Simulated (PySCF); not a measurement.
**Computed NMR parameters against published values**

Atoms are numbered as in `[O:1]=[C:2]([OH:3])[c:4]1[cH:5][cH:6][cH:7][o:8]1` (H(Xn): hydrogen on atom n).

- GIAO CAM-B3LYP/pcSseg-2 shieldings
- geometry: PBE0-D3(BJ)/def2-SVP
- program: PySCF 2.14.0 with density-fitted response routines
- no solvent model, a single conformation, relativity neglected

Reference values: estimated from measurements, as parent shift plus tabulated substituent increment (solution, not stated per compound (mostly CDCl3 or CCl4); Pretsch, Buehlmann, Badertscher, Structure Determination of Organic Compounds, 4th ed. (2009)).
| atoms | quantity | reference | computed |
| --- | --- | --- | --- |
| H(C7) | δ 1H | 7.66 | 7.60 |
| H(C5) | δ 1H | 7.35 | 7.72 |
| H(C6) | δ 1H | 6.57 | 6.75 |

Computed shifts are σ(ref) − σ with the named reference compound (TMS for H and C) calculated as an isolated molecule at the same level.

Q: How far are the unscaled 1H shifts from the references?

A: Mean signed difference +0.16 ppm, mean absolute 0.20 ppm over 3 comparisons; the largest is +0.37 ppm at H(C5) (hydrogen on an aromatic CH).

3 of the 6 published NMR values on file for this molecule are compared.

Timing: the CAM-B3LYP/pcSseg-2 NMR shielding run behind this (12 atoms in its input) needed 58 s (wall time) on one thread (processor not recorded).
